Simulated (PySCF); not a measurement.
From one molecule to another.

First species: C8H11OP.
Cartesian coordinates in Å at the GFN2-xTB level; atoms count from 1:
```
atom  x, y, z in Å
C1     3.2968   -0.0512    1.0016
C2     2.3573    0.9311    0.3615
O3     2.7095    1.8187   -0.3713
P4     0.5717    0.8122    0.8760
C5     0.2735   -0.9621    0.6690
C6    -0.8040   -1.4051    0.0341
C7    -1.8410   -0.5028   -0.5739
C8    -2.8218   -0.0456    0.5177
C9    -1.2022    0.6986   -1.2135
C10   -0.1726    1.3426   -0.6822
H11    4.3146    0.3328    0.9780
H12    3.2633   -0.9826    0.4367
H13    2.9900   -0.2536    2.0264
H14    0.9693   -1.6416    1.1406
H15   -0.9833   -2.4681   -0.0603
H16   -2.4009   -1.0594   -1.3321
H17   -2.2806    0.5163    1.2778
H18   -3.5918    0.5926    0.0910
H19   -3.2945   -0.9052    0.9872
H20   -1.6340    1.0309   -2.1479
H21    0.2717    2.2184   -1.1348
```

Second species: C8H11OP.
SMILES: `CC1=C[P@@](=O)(C2CC2)C=C1`

Levels: PBE0/pcSseg-1 for dipole moment, HOMO energy, LUMO energy and HOMO–LUMO gap; GFN2-xTB for rotational constant A and rotational constant C. Geometries: GFN2-xTB. Each structure is a single optimised conformer of the isolated species, non-relativistic unless stated; the electronic structure was computed with PySCF and density fitting.

The conformers computed, where there is a choice (atom-mapped SMILES and torsion angles):
- `[CH3:1][C:2](=[O:3])[P:4]1[CH:5]=[CH:6][CH:7]([CH3:8])[CH:9]=[CH:10]1`: C1–C2–P4–C5 -50°
- `[CH3:1][C:2]1=[CH:3][P@@:4](=[O:5])([CH:6]2[CH2:7][CH2:8]2)[CH:9]=[CH:10]1`: C3–P4–C6–C7 -98°

(1) Which has the higher rotational constant C?

(2) Which has the higher rotational constant A?

(3) Which of the two has the higher LUMO energy, and by how much?

(4) Which has the higher HOMO energy?

(5) Which of the two has the higher dipole moment, and by how much?

(6) Which has the higher HOMO–LUMO gap?

Answers

(1) The second: 0.726 GHz against 0.687 GHz, a difference of 0.039 GHz.

(2) The first: 2.498 GHz against 2.458 GHz, a difference of 0.040 GHz.

(3) The first: -0.78 eV against -1.83 eV, a difference of 1.05 eV.

(4) The first: -6.29 eV against -6.95 eV, a difference of 0.66 eV.

(5) The second: 4.51 D against 2.87 D, a difference of 1.64 D.

(6) The first: 5.51 eV against 5.12 eV, a difference of 0.39 eV.

On the first: The dipole equals about 9.6 × 10⁻³⁰ C·m (1 D = 3.33564 × 10⁻³⁰ C·m).

On the second: The dipole equals about 15.0 × 10⁻³⁰ C·m (1 D = 3.33564 × 10⁻³⁰ C·m). A dipole of 4.51 D is allowed in C1, and pure rotational transitions are dipole-allowed.

Of two timed runs behind this (PBE0/pcSseg-1 NMR shielding; inputs of 21 atoms), the shorter took 2.7 min of wall time and the longer 2.8 min, on one thread (processor not recorded).
